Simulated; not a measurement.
Consider the atomization: `[SiH3][N]([SiH3])[Cu]` → Cu• + 6 H• + N• + 2 Si•.

Isolated molecules relaxed with PBE0-D4/def2-TZVP; ΔE leaves out vibrations. CCSD(T)/CBS adds triple-zeta CCSD(T) − MP2 to the extrapolated MP2 energy (def2 sets, frozen cores). This one scheme is used for every species, atoms too. Functionals use def2-TZVPP. Open shells (•) are unrestricted, without spin–orbit coupling. Spin–orbit coupling would lower the free atoms: a little for Si. Scalar relativity is left out up to krypton.

CCSD(T)/CBS gives +30.29 eV.

(1) Another level gave +30.48 eV. Which?
A. ωB97X-V/def2-TZVPP
B. BLYP-D4/def2-TZVPP
C. BHLYP/def2-TZVPP
D. CCSD/def2-TZVPP

Largest T1 diagnostic among the species: 0.026, so the coupled-cluster value is less sure than usual.

## Answers

(1) A. ωB97X-V 30.48, BLYP-D4 29.96, CCSD/def2-TZVPP 28.97, BHLYP 29.18 eV.

From PBE to PBE0 (25 % exact exchange), in def2-TZVPP and without D4, ΔE moves by −0.29 eV: exact exchange takes away binding that semilocal exchange gives to molecules. Leaving LDA and LC-ωPBE aside and taking each functional with its dispersion term where it has one, the values, not all of them listed here, spread over 1.06 eV, from revPBE-D4 to ωB97X-V. LDA lies +3.94 eV from PBE without D4, its usual overbinding.

For atomizations the MP2-based limit and the directly extrapolated one differ by several kJ/mol either way, and by 10 to 25 for some Ge, Se and Sn compounds, so smaller differences from it don't rank the levels.

Wall-clock times of runs on species here (10 atoms): revPBE-D4/def2-TZVPP single point, 2.3 s; PBE-D4/def2-TZVPP single point, 2.8 s; BLYP-D4/def2-TZVPP single point, 3.1 s; PBE0-D4/def2-TZVPP single point, 3.7 s; PBE0-D4/def2-TZVP relaxation, 41 s; PBE0-D4/def2-TZVP vibrational analysis, 2.2 min. They ran on 4 threads of Arm Neoverse V2. The hosts were shared with other jobs. The program was a development build.
